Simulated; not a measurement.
Reactions of `O[SiH]([SiH3])[AlH][Cl]`.

Isolated molecules relaxed with PBE0-D4/def2-TZVP; ΔE leaves out vibrations. CCSD(T)/CBS adds triple-zeta CCSD(T) − MP2 to the extrapolated MP2 energy (def2 sets, frozen cores). This one scheme is used for every species, atoms too. DFT in def2-TZVPP. Open shells (•) are unrestricted, without spin–orbit coupling. Spin–orbit coupling would lower the free atoms: a little for Al, Cl, O, Si. Bonds to Ge are less sure, by a few kJ/mol each and by 10 to 20 or more in all where they break to atoms, as the def2 sets lack core-valence functions. Scalar relativity is left out up to krypton. Each species was taken in one conformer, which may not be the lowest.

| reaction | ωB97M-V (kJ/mol) | MP2/CBS(def2) (kJ/mol) | ωB97X-V (kJ/mol) |
| --- | --- | --- | --- |
| `O[SiH]([SiH3])[AlH][Cl]` + `[SiH3][NH][GeH3]` → `[SiH3][N]([SiH3])[GeH3]` + `O[SiH2][AlH][Cl]` | -58 | -66 | -53 |
| `O[SiH]([SiH3])[AlH][Cl]` + `O[SiH3]` → `O[SiH]([SiH3])O[SiH3]` + `[AlH2][Cl]` | -126 | -128 | -122 |
| `O[SiH]([SiH3])[AlH][Cl]` + `C#C[SiH2][GeH3]` → `C#C[SiH2][AlH][Cl]` + `O[SiH]([SiH3])[GeH3]` | 0 | -1 | -1 |
| `O[SiH]([SiH3])[AlH][Cl]` + `CCC` → `C[CH](C)[AlH][Cl]` + `O[SiH2][SiH3]` | 17 | 16 | 24 |
| `O[SiH]([SiH3])[AlH][Cl]` → `[SiH3][AlH][Cl]` + `O[SiH]` | 164 | 186 | 183 |
| `O[SiH]([SiH3])[AlH][Cl]` + `ClC1C[SiH2]1` → `[SiH3]C1(Cl)C[SiH2]1` + `O[SiH2][AlH][Cl]` | -9 | -17 | -3 |
| `O[SiH]([SiH3])[AlH][Cl]` → Al• + Cl• + 6 H• + O• + 2 Si• | 3372 | 3410 | 3401 |
| `O[SiH]([SiH3])[AlH][Cl]` + `N[SiH3]` → `O[SiH]([SiH3])N[SiH3]` + `[AlH2][Cl]` | -78 | -81 | -72 |
| `O[SiH]([SiH3])[AlH][Cl]` + `NCN` → `NCN[SiH3]` + `O[SiH2][AlH][Cl]` | -45 | -49 | -41 |
| `O[SiH]([SiH3])[AlH][Cl]` + `C=CC` → `C=C[CH2][AlH][Cl]` + `O[SiH2][SiH3]` | -10 | -13 | -2 |

Q: Give the CCSD(T)/CBS values in the same order. (Best estimate.)

A: Computed: -58, -122, -2, 23, 174, -8, 3386, -73, -41, -1 kJ/mol.

Largest T1 diagnostic: 0.018, for Al•.

Wall times of runs on species here (4 to 14 atoms): PBE0-D4/def2-TZVPP single point (23 runs), 0.3 to 10 s each on 2 to 4 threads, plus one NVIDIA H100 GPU for one of the runs; PBE0-D4/def2-TZVP vibrational analysis (19 runs), 2.9 s to 5.3 min each on 2 to 4 threads, plus one NVIDIA H100 GPU for one of the runs. They ran on various AMD EPYC, Arm Neoverse and Intel Xeon processors (where recorded). Some hosts and some GPUs were shared, and the program was a development build.
